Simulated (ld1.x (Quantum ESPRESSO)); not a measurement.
## PBE PAW dataset for iridium (Ir), fully relativistic all-electron reference.

ld1.x (Quantum ESPRESSO) 7.5 input, shortened:

```
&input
   title='Ir', zed=77., rel=2, dft='PBE', iswitch=3,
   config='[Xe] 4f14 5d7 5f-2 6s2 6p0', rel_dist='average'
 /
 &inputp
   pseudotype=3, lpaw=.true., tm=.true., lloc=-1, rcloc=1.25,
   nlcc=.true., new_core_ps=.true., rcore=1.00,
   which_augfun='BESSEL', rmatch_augfun=1.25
 /
7
6S  1  0   2.00   0.00  2.20  2.45  0.0
6S  1  0   0.00   2.90  2.20  2.45  0.0
6P  2  1   0.00   0.00  2.90  3.30  0.0
6P  2  1   0.00   1.20  2.90  3.30  0.0
5D  3  2   7.00   0.00  1.45  1.55  0.0
5D  3  2   0.00   0.05  1.45  1.55  0.0
5F  4  3  -2.00   0.25  2.50  3.35  0.0
 &test
   configts(1)='5d7 6s2 6p0'
 /
```

Open shells are filled in proportion to 2j + 1 (rel_dist='average').

All-electron outer shells of the reference configuration (PBE, scalar-relativistic, ld1.x):

| shell | level (eV) | outermost node (bohr) | outermost maximum (bohr) |
| --- | --- | --- | --- |
| 4f | -62.19 | – | 0.39 |
| 5p | -54.70 | 0.54 | 1.01 |
| 5d | -7.15 | 0.59 | 1.29 |
| 6s | -6.33 | 1.17 | 2.38 |
| 6p | -1.22 | 1.39 | 3.47 |

(1) Is a potential produced?

Answers

(1) No. ld1.x (Quantum ESPRESSO) 7.5 stopped with "new_paw_hamiltonian: negative rho": the spherical valence density built from the smooth waves and the augmentation charge turned negative at some radius.

The calculation behind this lasted 0.3 s of wall time on one thread (processor not recorded).
